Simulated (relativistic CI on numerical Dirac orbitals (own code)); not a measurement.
# Line list: Forbidden lines, Cf48+

Computed by Dirac-Coulomb-Breit CI, KLI orbitals optimised for each configuration, model QED, unscaled Slater integrals (own radial code, finite nucleus).

Configurations in the expansion (outside the closed core [Ar] 3d10): 4s2 4p6 4d10 4f4, 4s2 4p6 4d9 4f5, 4s2 4p6 4d10 4f3 5s, 4s2 4p5 4d10 4f5, 4s2 4p6 4d10 4f3 5p, 4s2 4p6 4d10 4f2 5s2, 4s 4p6 4d10 4f5, 4s2 4p6 4d10 4f2 5s 5p, 4s2 4p6 4d9 4f4 5s, 4s2 4p6 4d10 4f3 5d, 4s2 4p6 4d10 4f2 5p2, 4s2 4p6 4d9 4f3 5s2, 4s2 4p6 4d10 4f2 5s 5d, 4s2 4p6 4d10 4f3 5f, 4s2 4p6 4d10 4f2 5p 5d, 4p6 4d10 4f6, 4s2 4p6 4d10 4f3 5g, 4s2 4p6 4d10 4f3 6s, 4s2 4p5 4d10 4f3 5s2, 4s2 4p6 4d10 4f3 6d. Levels of other configurations are missing.

```
λ vac (nm)                       Lower                       Upper  Type   A (s⁻¹)  E lower (cm⁻¹)  E upper (cm⁻¹)
    31.023   4s2 4p6 4d10 4f4 5I_4 [1]  4s2 4p6 4d10 4f4 3G_5 [21]    M1  3.48e+03               0          322345
    36.530   4s2 4p6 4d10 4f4 3F_2 [2]  4s2 4p6 4d10 4f4 5D_2 [22]    M1  7.65e+03           52719          326466
    38.459   4s2 4p6 4d10 4f4 5I_4 [1]  4s2 4p6 4d10 4f4 3F_4 [15]    M1  4.54e+03               0          260020
    40.630   4s2 4p6 4d10 4f4 5I_5 [3]  4s2 4p6 4d10 4f4 3H_5 [35]    M1  4.40e+03          132398          378523
    43.620   4s2 4p6 4d10 4f4 5I_4 [1]  4s2 4p6 4d10 4f4 3G_5 [14]    M1  7.58e+03               0          229255
    47.443   4s2 4p6 4d10 4f4 5I_5 [3]  4s2 4p6 4d10 4f4 3I_5 [26]    M1  2.56e+04          132398          343178
    48.003   4s2 4p6 4d10 4f4 5I_4 [5]  4s2 4p6 4d10 4f4 3F_4 [33]    M1  1.88e+04          164074          372395
    48.607   4s2 4p6 4d10 4f4 5I_5 [3]  4s2 4p6 4d10 4f4 3H_4 [25]    M1  3.47e+04          132398          338129
    49.302   4s2 4p6 4d10 4f4 3K_6 [7]  4s2 4p6 4d10 4f4 3H_5 [35]    M1  2.62e+04          175693          378523
    50.045   4s2 4p6 4d10 4f4 5I_4 [1]  4s2 4p6 4d10 4f4 5G_3 [12]    M1  5.89e+03               0          199822
    52.822   4s2 4p6 4d10 4f4 5I_4 [1]   4s2 4p6 4d10 4f4 3G_3 [9]    M1  2.56e+04               0          189315
    54.587   4s2 4p6 4d10 4f4 5F_1 [6]  4s2 4p6 4d10 4f4 3P_1 [29]    M1  4.93e+04          175158          358352
    54.621   4s2 4p6 4d10 4f4 3G_3 [9]  4s2 4p6 4d10 4f4 3F_4 [33]    M1  2.77e+04          189315          372395
    55.063   4s2 4p6 4d10 4f4 3L_7 [8]  4s2 4p6 4d10 4f4 3L_8 [32]    M1  3.09e+04          185161          366769
    55.834   4s2 4p6 4d10 4f4 5I_4 [5]  4s2 4p6 4d10 4f4 3I_5 [26]    M1  7.93e+04          164074          343178
    56.791   4s2 4p6 4d10 4f4 5I_5 [3]  4s2 4p6 4d10 4f4 3H_6 [19]    M1  9.98e+03          132398          308483
    57.453   4s2 4p6 4d10 4f4 5I_4 [5]  4s2 4p6 4d10 4f4 3H_4 [25]    M1  1.03e+05          164074          338129
    57.946  4s2 4p6 4d10 4f4 5G_3 [12]  4s2 4p6 4d10 4f4 3F_4 [33]    M1  1.97e+04          199822          372395
    58.026  4s2 4p6 4d10 4f4 3M_8 [10]  4s2 4p6 4d10 4f4 3M_9 [30]    M1  6.18e+04          191299          363634
    58.358  4s2 4p6 4d10 4f4 5G_2 [11]  4s2 4p6 4d10 4f4 5S_2 [31]    M1  3.02e+04          193072          364429
    58.407   4s2 4p6 4d10 4f4 5F_1 [6]  4s2 4p6 4d10 4f4 5F_2 [27]    M1  8.87e+04          175158          346371
    60.948   4s2 4p6 4d10 4f4 5I_4 [1]   4s2 4p6 4d10 4f4 5I_4 [5]    M1  7.40e+04               0          164074
    61.739   4s2 4p6 4d10 4f4 5I_5 [3]  4s2 4p6 4d10 4f4 5I_6 [17]    M1  1.47e+05          132398          294369
    62.521   4s2 4p6 4d10 4f4 3G_3 [9]  4s2 4p6 4d10 4f4 3G_3 [28]    M1  4.19e+04          189315          349261
    63.183   4s2 4p6 4d10 4f4 5I_4 [5]  4s2 4p6 4d10 4f4 3G_5 [21]    M1  5.37e+03          164074          322345
    63.672   4s2 4p6 4d10 4f4 3G_3 [9]  4s2 4p6 4d10 4f4 5F_2 [27]    M1  2.61e+04          189315          346371
    63.745   4s2 4p6 4d10 4f4 3F_2 [2]  4s2 4p6 4d10 4f4 3P_2 [13]    M1  1.50e+04           52719          209594
    64.025  4s2 4p6 4d10 4f4 5G_2 [11]  4s2 4p6 4d10 4f4 3G_3 [28]    M1  6.98e+04          193072          349261
    64.585  4s2 4p6 4d10 4f4 3P_2 [13]  4s2 4p6 4d10 4f4 5S_2 [31]    M1  6.44e+04          209594          364429
    66.994  4s2 4p6 4d10 4f4 3G_5 [14]  4s2 4p6 4d10 4f4 3H_5 [35]    M1  3.17e+04          229255          378523
    67.198   4s2 4p6 4d10 4f4 3G_3 [9]  4s2 4p6 4d10 4f4 3H_4 [25]    M1  3.87e+04          189315          338129
    67.223  4s2 4p6 4d10 4f4 3P_2 [13]  4s2 4p6 4d10 4f4 3P_1 [29]    M1  4.67e+04          209594          358352
    67.980   4s2 4p6 4d10 4f4 3F_2 [2]  4s2 4p6 4d10 4f4 5G_3 [12]    M1  8.57e+04           52719          199822
    68.236  4s2 4p6 4d10 4f4 5G_3 [12]  4s2 4p6 4d10 4f4 5F_2 [27]    M1  2.57e+04          199822          346371
    69.184   4s2 4p6 4d10 4f4 3L_7 [8]  4s2 4p6 4d10 4f4 3M_8 [24]    M1  2.48e+04          185161          329703
    70.403   4s2 4p6 4d10 4f4 3K_6 [7]  4s2 4p6 4d10 4f4 5I_7 [20]    M1  5.63e+04          175693          317732
    71.249   4s2 4p6 4d10 4f4 3F_2 [2]  4s2 4p6 4d10 4f4 5G_2 [11]    M1  3.75e+04           52719          193072
    72.252  4s2 4p6 4d10 4f4 3M_8 [10]  4s2 4p6 4d10 4f4 3M_8 [24]    M1  5.34e+04          191299          329703
    75.431   4s2 4p6 4d10 4f4 3L_7 [8]  4s2 4p6 4d10 4f4 5I_7 [20]    M1  3.32e+04          185161          317732
    75.530   4s2 4p6 4d10 4f4 5I_4 [1]   4s2 4p6 4d10 4f4 5I_5 [3]    M1  8.75e+04               0          132398
    81.499   4s2 4p6 4d10 4f4 3P_0 [4]  4s2 4p6 4d10 4f4 5D_1 [16]    M1  4.95e+04          161144          283845
    81.674   4s2 4p6 4d10 4f4 3F_2 [2]   4s2 4p6 4d10 4f4 5F_1 [6]    M1  3.85e+04           52719          175158
    84.263   4s2 4p6 4d10 4f4 3K_6 [7]  4s2 4p6 4d10 4f4 5I_6 [17]    M1  1.21e+04          175693          294369
    87.779  4s2 4p6 4d10 4f4 3G_5 [14]  4s2 4p6 4d10 4f4 3I_5 [26]    M1  1.63e+04          229255          343178
    101.42  4s2 4p6 4d10 4f4 5G_3 [12]  4s2 4p6 4d10 4f4 5G_4 [18]    M1  1.25e+04          199822          298421
```

Terms are leading LS components. Brackets give the number of a level in order of energy, since labels repeat. The list gives strong lines, with weight on those to low levels, among the lowest 400 of 9864 levels, so that lines to higher ones, which can be the strongest, are missing. Levels whose partners in the same complex of configurations lie outside the list can be far off, and so can their lines. Rates are taken at the computed energies, electric ones in the length gauge.

At this charge energies of transitions that change n are usually good to better than 1 %, and those within a shell (Δn = 0) to a few per cent.

LS names give the leading component of a level, which can be under half, so a name can repeat, a term be missing and a line seem to break the LS rules.

Cost: the calculation behind this took 12 s of wall time on one thread (processor not recorded).
